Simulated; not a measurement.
Reactions of FH5OSeSi2, SMILES `F[SiH]([SeH])O[SiH3]`.

Calculated with an electronic-structure code (gas phase, PBE0-D4/def2-TZVP geometries, no zero-point term in ΔE). CCSD(T)/CBS adds triple-zeta CCSD(T) − MP2 to the extrapolated MP2 energy (def2 sets, frozen cores). This one scheme is used for every species. Functionals use def2-TZVPP. For Mg, Se outer-core shells are correlated without core-valence functions, which leaves a few kJ/mol of doubt a bond. Scalar relativity is left out up to krypton. Each species was taken in one conformer, which may not be the lowest.

```tsv
reaction	CCSD(T)/CBS(def2) (kJ/mol)
`F[SiH]([SeH])O[SiH3]` + `CB(Cl)CF` → `C[SiH](F)[SeH]` + `FCB(Cl)O[SiH3]`	-5
`F[SiH]([SeH])O[SiH3]` + `B1[SiH2]S1` → `[SeH][SiH]1BS1` + `F[SiH2]O[SiH3]`	?
`F[SiH]([SeH])O[SiH3]` + `F[SiH3]` → `F[SiH2][SeH]` + `F[SiH2]O[SiH3]`	-1
`F[SiH]([SeH])O[SiH3]` + `C[SiH2]CF` → `C[SiH]([SiH3])CF` + `O[SiH](F)[SeH]`	?
`F[SiH]([SeH])O[SiH3]` + `F[SiH2]F` → `F[SiH2][SeH]` + `F[SiH](F)O[SiH3]`	-13
`F[SiH]([SeH])O[SiH3]` + `O[SiH2][SiH3]` → `O[SiH]([SiH3])[SeH]` + `F[SiH2]O[SiH3]`	?
`F[SiH]([SeH])O[SiH3]` + `Cl[SiH](Cl)Cl` → `Cl[Si](Cl)(Cl)[SeH]` + `F[SiH2]O[SiH3]`	8
`F[SiH]([SeH])O[SiH3]` + `FC[SiH3]` → `[SiH3]C[SeH]` + `F[SiH](F)O[SiH3]`	-168
`F[SiH]([SeH])O[SiH3]` + `[CH3][Mg][OH]` → `[CH3][Mg][O][SiH3]` + `O[SiH](F)[SeH]`	-24
```

Question: Fill in the missing values. (An estimate is asked.)

Answer: the program gave: `F[SiH]([SeH])O[SiH3]` + `B1[SiH2]S1` → `[SeH][SiH]1BS1` + `F[SiH2]O[SiH3]`: -0.7 kJ/mol; `F[SiH]([SeH])O[SiH3]` + `C[SiH2]CF` → `C[SiH]([SiH3])CF` + `O[SiH](F)[SeH]`: +101.1 kJ/mol; `F[SiH]([SeH])O[SiH3]` + `O[SiH2][SiH3]` → `O[SiH]([SiH3])[SeH]` + `F[SiH2]O[SiH3]`: -10.6 kJ/mol.

Largest T1 diagnostic: 0.017, for `B1[SiH2]S1`.

Wall-clock times of runs on species here (5 to 14 atoms): PBE0-D4/def2-TZVPP single point (22 runs), 0.55 to 4.2 s each; PBE0-D4/def2-TZVP vibrational analysis (19 runs), 4.1 s to 3.1 min each. They ran on 2 to 4 threads of various AMD EPYC, Arm Neoverse and Intel Xeon processors (where recorded). Some hosts were shared, and the program was a development build.
